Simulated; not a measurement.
**Nudged elastic band run: CH3CdFO**

The input (input.yaml):

```yaml
crystal:
  periodic: [false, false, false]
  atoms:
    - { symbol: C, position_ang: [0.350362, 1.049299, -0.161323] }
    - { symbol: O, position_ang: [0.416293, -0.019225, 0.730016] }
    - { symbol: Cd, position_ang: [-0.488601, -1.728657, 0.418879] }
    - { symbol: F, position_ang: [-1.319981, -3.455374, 0.245079] }
    - { symbol: H, position_ang: [0.768277, 0.826015, -1.164598] }
    - { symbol: H, position_ang: [-0.674976, 1.44375, -0.316771] }
    - { symbol: H, position_ang: [0.948627, 1.884203, 0.248708] }
basis:
  gaussian: { orbitals: def2-SVP }
hamiltonian:
  xc: pbe0
neb:
  order_check: false
  images: 5
  f_tol: 0.05
  max_iterations: 44
  final_atoms:
    - { symbol: C, position_ang: [0.36161514, 1.03228599, -0.23397017] }
    - { symbol: O, position_ang: [0.60051049, -0.31544302, -0.49225773] }
    - { symbol: Cd, position_ang: [-0.46864707, -1.76202851, 0.2814888] }
    - { symbol: F, position_ang: [-1.42886779, -3.28303975, 0.96516448] }
    - { symbol: H, position_ang: [1.10474171, 1.63250273, -0.79127749] }
    - { symbol: H, position_ang: [-0.63784469, 1.38372155, -0.56354084] }
    - { symbol: H, position_ang: [0.46849322, 1.312012, 0.83438295] }
  initial_path:
    images:
      - { positions_ang: [[0.350362, 1.049299, -0.161323], [0.416293, -0.019225, 0.730016], [-0.488601, -1.728657, 0.418879], [-1.319981, -3.455374, 0.245079], [0.768277, 0.826015, -1.164598], [-0.674976, 1.44375, -0.316771], [0.948627, 1.884203, 0.248708]] }
      - { positions_ang: [[0.32327046, 0.93956098, -0.17627879], [0.62145548, -0.05735412, 0.68652286], [-0.29645008, -1.76606096, 0.58305844], [-1.4069513, -2.85970215, 0.12521884], [0.77690956, 0.88557913, -1.15390593], [-0.6892372, 1.06077212, -0.36149146], [0.67100407, 1.79721601, 0.29686604]] }
      - { positions_ang: [[0.29617893, 0.82982296, -0.19123458], [0.82661796, -0.09548325, 0.64302972], [-0.10429917, -1.80346492, 0.74723787], [-1.4939216, -2.26403029, 0.00535868], [0.78554212, 0.94514325, -1.14321385], [-0.70349839, 0.67779423, -0.40621192], [0.39338115, 1.71022901, 0.34502408]] }
      - { positions_ang: [[0.26908739, 0.72008493, -0.20619037], [1.03178045, -0.13361237, 0.59953658], [0.08785175, -1.84086888, 0.91141731], [-1.58089189, -1.66835844, -0.11450149], [0.79417468, 1.00470738, -1.13252178], [-0.71775959, 0.29481635, -0.45093239], [0.11575822, 1.62324202, 0.39318213]] }
      - { positions_ang: [[0.29992997, 0.82415195, -0.2154503], [0.88802379, -0.19422259, 0.23560515], [-0.09764786, -1.81458875, 0.70144114], [-1.53021719, -2.20658554, 0.24538717], [0.89769702, 1.2139725, -1.01877368], [-0.69112129, 0.65778475, -0.48846854], [0.23333655, 1.51949868, 0.54024907]] }
      - { positions_ang: [[0.33077256, 0.92821897, -0.22471024], [0.74426714, -0.2548328, -0.12832629], [-0.28314747, -1.78830863, 0.49146497], [-1.47954249, -2.74481264, 0.60527582], [1.00121937, 1.42323761, -0.90502559], [-0.66448299, 1.02075315, -0.52600469], [0.35091488, 1.41575534, 0.68731601]] }
      - { positions_ang: [[0.36161514, 1.03228599, -0.23397017], [0.60051049, -0.31544302, -0.49225773], [-0.46864707, -1.76202851, 0.2814888], [-1.42886779, -3.28303975, 0.96516448], [1.10474171, 1.63250273, -0.79127749], [-0.63784469, 1.38372155, -0.56354084], [0.46849322, 1.312012, 0.83438295]] }
```

Run as:

```bash
$ dft run input.yaml --threads 1 --pin off --max-ram 2048MiB --backend cpu --events-out ev --progress --plain --runs-dir out
```

Output, in part (warnings, iteration lines, the closing report on the highest movable image, with atoms numbered from 0):

```
NEB end point (image 0): max|allowed force component| = 1.282e-2 eV/Å (the criterion of neb.relax_end_points is 1.000e-2)
NEB end point (image 6): max|allowed force component| = 1.233e-3 eV/Å (the criterion of neb.relax_end_points is 1.000e-2)
NEB iter   1: max|band force component| = 2.232e1 eV/Å  barrier→ = 5.1878 eV  barrier← = 5.1878 eV  Δτ_max = 0.1964 Å  (207 SCF iters)
NEB iter   2: max|band force component| = 4.793e0 eV/Å  barrier→ = 1.1238 eV  barrier← = 1.1238 eV  Δτ_max = 0.1974 Å  (186 SCF iters)
NEB iter   3: max|band force component| = 2.261e0 eV/Å  barrier→ = 0.9010 eV  barrier← = 0.9010 eV  Δτ_max = 0.1960 Å  (167 SCF iters)
NEB iter   4: max|band force component| = 6.112e-1 eV/Å  barrier→ = 0.7291 eV  barrier← = 0.7291 eV  Δτ_max = 0.1974 Å  (165 SCF iters)
NEB iter   5: max|band force component| = 6.097e-1 eV/Å  barrier→ = 0.5596 eV  barrier← = 0.5596 eV  Δτ_max = 0.1953 Å  (165 SCF iters)
NEB iter   6: max|band force component| = 5.970e-1 eV/Å  barrier→ = 0.4074 eV  barrier← = 0.4075 eV  Δτ_max = 0.1958 Å  (163 SCF iters)
NEB iter   7: max|band force component| = 5.207e-1 eV/Å  barrier→ = 0.2713 eV  barrier← = 0.2713 eV  Δτ_max = 0.1935 Å  (166 SCF iters)
NEB iter   8: max|band force component| = 5.210e-1 eV/Å  barrier→ = 0.1880 eV  barrier← = 0.1880 eV  Δτ_max = 0.1945 Å  (164 SCF iters)
NEB iter   9: max|band force component| = 6.779e-1 eV/Å  barrier→ = 0.1242 eV  barrier← = 0.1242 eV  Δτ_max = 0.1944 Å  (165 SCF iters)
NEB iter  10: max|band force component| = 2.927e-1 eV/Å  barrier→ = 0.0559 eV  barrier← = 0.0559 eV  CI = image 2  Δτ_max = 0.1920 Å  (164 SCF iters)
NEB iter  11: max|band force component| = 4.046e-1 eV/Å  barrier→ = 0.0449 eV  barrier← = 0.0449 eV  CI = image 4  Δτ_max = 0.0748 Å  (164 SCF iters)
NEB iter  12: max|band force component| = 3.371e-1 eV/Å  barrier→ = 0.0539 eV  barrier← = 0.0540 eV  CI = image 4  Δτ_max = 0.2000 Å  (165 SCF iters)
NEB iter  13: max|band force component| = 5.215e-1 eV/Å  barrier→ = 0.0590 eV  barrier← = 0.0590 eV  CI = image 3  Δτ_max = 0.1956 Å  (164 SCF iters)
NEB iter  14: max|band force component| = 6.782e-1 eV/Å  barrier→ = 0.0389 eV  barrier← = 0.0390 eV  CI = image 2  Δτ_max = 0.0879 Å  (167 SCF iters)
NEB iter  15: max|band force component| = 8.902e-2 eV/Å  barrier→ = 0.0390 eV  barrier← = 0.0390 eV  CI = image 2  Δτ_max = 0.0232 Å  (166 SCF iters)
NEB iter  16: max|band force component| = 2.253e-2 eV/Å  barrier→ = 0.0390 eV  barrier← = 0.0390 eV  CI = image 2  Δτ_max = 0.0000 Å  (306 SCF iters)
Total energy: -10402.83143352 eV, -382.2970038893 hartree
Atom 0 at     0.420717     1.024470    -0.217129 Å, force     0.003784    -0.002726     0.001748 eV/Å
Atom 1 at     0.667229    -0.190355     0.421167 Å, force    -0.002341     0.000346    -0.000735 eV/Å
Atom 2 at    -0.543322    -1.722140     0.448539 Å, force     0.000018     0.001551    -0.000091 eV/Å
Atom 3 at    -1.638623    -3.300223     0.554999 Å, force     0.000178    -0.000312    -0.000080 eV/Å
Atom 4 at     1.201734     1.233300    -0.974483 Å, force    -0.000573     0.001169    -0.001452 eV/Å
Atom 5 at    -0.551767     1.095221    -0.743260 Å, force    -0.000255    -0.001072     0.000317 eV/Å
Atom 6 at     0.444033     1.859740     0.510157 Å, force    -0.000811     0.001045     0.000293 eV/Å
Dipole moment:     0.010036     0.334625    -0.136273 e Å
```

The run converged. A vibrational analysis at the climbing image gives one clearly imaginary mode, 139i cm⁻¹: a first-order saddle point.

Final band (atoms are numbered from 1 in the order of the input):

```csv
image,path coordinate (Å),energy (kcal/mol),dihedral H6–C1–O2–Cd3 (°)
0,0.00,0.0,62
1,0.56,0.4,33
2,1.13,0.9,0
3,1.41,0.8,-17
4,1.70,0.4,-33
5,1.98,0.1,-48
6,2.27,0.0,-62
```

Run time: 5.5 min on 1 thread of Intel(R) Xeon(R) Platinum 8488C (Sapphire Rapids) (shared host), peak memory 0.19 GiB.
